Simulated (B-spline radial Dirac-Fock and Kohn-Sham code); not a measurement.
Calculated with a radial finite-basis atomic code, using independent-particle rates on relativistic LDA orbitals of the hole state (multipoles up to L = 3, Coulomb Auger matrix elements, transition energies from Dirac-Fock). Free neutral atoms.

Question: Order these holes by fluorescence yield, smallest first.
A. Ce L2 (2p1/2)
B. Rb K (1s)
C. Nd L3 (2p3/2)
D. Kr L2 (2p1/2)
E. Se M5 (3d5/2)

Answer: E (2.73e-05), D (0.0206), A (0.118), C (0.134), B (0.670).

Question: Order these holes by fluorescence yield, smallest first.
A. Eu M4 (3d3/2)
B. Sm L2 (2p1/2)
C. Ds L3 (2p3/2)
D. W M5 (3d5/2)
E. Th K (1s)

Answer: A (0.00489), D (0.0190), B (0.153), C (0.588), E (0.977).

Question: Order these holes by fluorescence yield, smallest first.
A. Tc M4 (3d3/2)
B. Rh K (1s)
C. At L2 (2p1/2)
D. Pd L3 (2p3/2)
E. Fl K (1s)

Answer: A (0.000296), D (0.0526), C (0.426), B (0.807), E (0.983).

Question: Order these holes by fluorescence yield, smallest first.
A. Tl K (1s)
B. Os L3 (2p3/2)
C. Cf L2 (2p1/2)
D. Mc M5 (3d5/2)
E. Ge M5 (3d5/2)

Answer: E (1.24e-05), D (0.100), B (0.280), C (0.508), A (0.969).
